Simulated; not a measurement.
Reaction (formal exchange of groups at the Al–C bond): `F[SiH2][CH2][AlH2]` + `CC(Cl)Cl` → `[AlH2][CH2]C(Cl)Cl` + `C[SiH2]F`

Gas-phase electronic energies from the program, PBE0-D4/def2-TZVP geometries. CCSD(T)/CBS is the MP2 limit (def2-TZVPP, def2-QZVPP) plus CCSD(T) − MP2 in def2-TZVPP, frozen cores. Functionals use def2-TZVPP. One conformer a species, not always the lowest. Close contacts that the SMILES don't draw, and that count in the energies: Cl···Al 2.53 Å in `[AlH2][CH2]C(Cl)Cl`.

`F[SiH2][CH2][AlH2]`:

```xyz
10

F    -0.203    2.782   -0.240
Si   -0.542    1.308    0.295
C     0.538    0.045   -0.496
Al    0.256   -1.813    0.040
H    -0.348    1.331    1.768
H    -1.974    1.058   -0.014
H     0.391    0.109   -1.581
H     1.579    0.306   -0.268
H    -0.754   -2.721   -0.778
H     1.057   -2.404    1.275
```

`CC(Cl)Cl`:

Z-matrix (Å, degrees):
```
C
C 1 1.504
H 1 1.090 2 110.4
H 1 1.091 2 109.6 3 120.1
H 1 1.091 2 109.6 3 -120.1
Cl 2 1.777 1 110.8 3 61.5
Cl 2 1.777 1 110.8 3 -61.5
H 2 1.087 1 112.5 3 180.0
```

`[AlH2][CH2]C(Cl)Cl`:

Cartesian coordinates in Å:
```
Al 1.031 0.789 0.893
C -0.561 0.584 -0.302
C -0.581 -0.900 -0.417
Cl -1.273 -1.594 -1.890
Cl 1.188 -1.451 -0.281
H 0.860 0.349 2.410
H 2.265 1.651 0.399
H -1.533 0.944 0.040
H -0.340 1.033 -1.273
H -1.056 -1.404 0.421
```

`C[SiH2]F`:

```xyz
8

C    -0.493   -0.782    0.340
Si    0.465    0.682   -0.273
F    -0.369    1.418   -1.428
H    -0.677   -1.495   -0.467
H     0.068   -1.295    1.126
H    -1.455   -0.475    0.755
H     0.694    1.674    0.807
H     1.766    0.273   -0.861
```

| level | ΔE (eV) |
| --- | --- |
| r2SCAN-D4 | -0.07 |
| PBE0-D4 | -0.04 |

Q: What does CCSD(T)/CBS give? (An estimate is asked.)

A: The calculation gave: +0.02 eV. The listed levels differ from it by -0.09, -0.06 eV.

Largest T1 diagnostic among the species: 0.011.

The D4 term adds −0.04 eV with B3LYP and −0.02 eV with PBE0; it sums over pairs of atoms, weighted by their polarisabilities, and B3LYP, whose exchange is more repulsive, gets the larger term. In def2-TZVPP, CCSD(T) changes the Hartree–Fock value by −0.16 eV (the triples alone add −0.04 eV) and MP2 changes it by −0.17 eV.

B3LYP here is the variant with VWN-RPA as its local correlation; programs differ in this.

CCSD(T)/CBS has its own doubt, a few kJ/mol and more with outer-core shells, so smaller differences from it don't rank the levels.

Wall-clock times of runs on species here (8 to 10 atoms): PBE0-D4/def2-TZVPP single point (4 runs), 2.1 to 4.3 s each on 2 to 4 threads; r2SCAN-D4/def2-TZVPP single point (4 runs), 3.3 to 8 s each on 2 to 4 threads; MP2/def2-QZVPP single point (4 runs), 11 to 28 s each on 2 to 4 threads; PBE0-D4/def2-TZVP relaxation (4 runs), 10 to 46 s each on 2 to 4 threads; CCSD(T)/def2-TZVPP single point (4 runs), 1.9 s to 2.5 min each on 2 to 4 threads, plus one NVIDIA H100 GPU for one of the runs; PBE0-D4/def2-TZVP vibrational analysis (3 runs), 59 s to 2.9 min each on 2 threads. They ran on various AMD EPYC and Arm Neoverse processors (where recorded). Some hosts and some GPUs were shared, and the program was a development build.
